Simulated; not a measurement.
Consider the redistribution: `[Cl][AlH][GeH3]` + `[CH3][Ge]([OH])([OH])[SiH3]` → `[SiH3][AlH][Cl]` + `[CH3][Ge]([OH])([OH])[GeH3]`.

Gas-phase electronic energies from the program, PBE0-D4/def2-TZVP geometries. CCSD(T)/CBS adds triple-zeta CCSD(T) − MP2 to the extrapolated MP2 energy (def2 sets, frozen cores). DFT in def2-TZVPP. B3LYP here is the variant with VWN-RPA as its local correlation; programs differ in this. For Ge outer-core shells are correlated without core-valence functions, which leaves a few kJ/mol of doubt a bond. Scalar relativity is left out up to krypton. One conformer a species, not always the lowest.

```json
{"level": "PBE-D4", "ΔE (kcal/mol)": "1.8", "difference from CCSD(T)/CBS": "-0.7"}
{"level": "PBE0-D4", "ΔE (kcal/mol)": "2.0", "difference from CCSD(T)/CBS": "-0.5"}
{"level": "B3LYP-D4", "ΔE (kcal/mol)": "2.3", "difference from CCSD(T)/CBS": "-0.2"}
{"level": "ωB97X-V", "ΔE (kcal/mol)": "2.3", "difference from CCSD(T)/CBS": "-0.2"}
{"level": "B2PLYP", "ΔE (kcal/mol)": "2.4", "difference from CCSD(T)/CBS": "-0.1"}
{"level": "B3LYP", "ΔE (kcal/mol)": "2.3", "difference from CCSD(T)/CBS": "-0.2"}
{"level": "HF/def2-TZVPP", "ΔE (kcal/mol)": "2.7", "difference from CCSD(T)/CBS": "0.2"}
{"level": "CCSD/def2-TZVPP", "ΔE (kcal/mol)": "2.3", "difference from CCSD(T)/CBS": "-0.2"}
{"level": "CCSD(T)/def2-TZVPP", "ΔE (kcal/mol)": "2.2", "difference from CCSD(T)/CBS": "-0.3"}
{"level": "SCS-MP2/def2-QZVPP", "ΔE (kcal/mol)": "2.4", "difference from CCSD(T)/CBS": "-0.1"}
{"level": "CCSD(T)/CBS", "ΔE (kcal/mol)": "2.5", "difference from CCSD(T)/CBS": "0"}
```

Largest T1 diagnostic among the species: 0.012.

CCSD(T)/CBS has its own doubt, a few kJ/mol and more with outer-core shells, so smaller differences from it don't rank the levels.

Wall times of runs on species here (7 to 13 atoms): PBE0-D4/def2-TZVPP single point (4 runs), 1.9 to 13 s each on 2 threads, plus one NVIDIA H100 GPU for 2 of the runs; PBE0-D4/def2-TZVP vibrational analysis (2 runs), 51 s to 1.9 min each on 2 threads. The processor was AMD EPYC 7R13 (where recorded). Some hosts and some GPUs were shared, so the times are rough. The program was a development build.
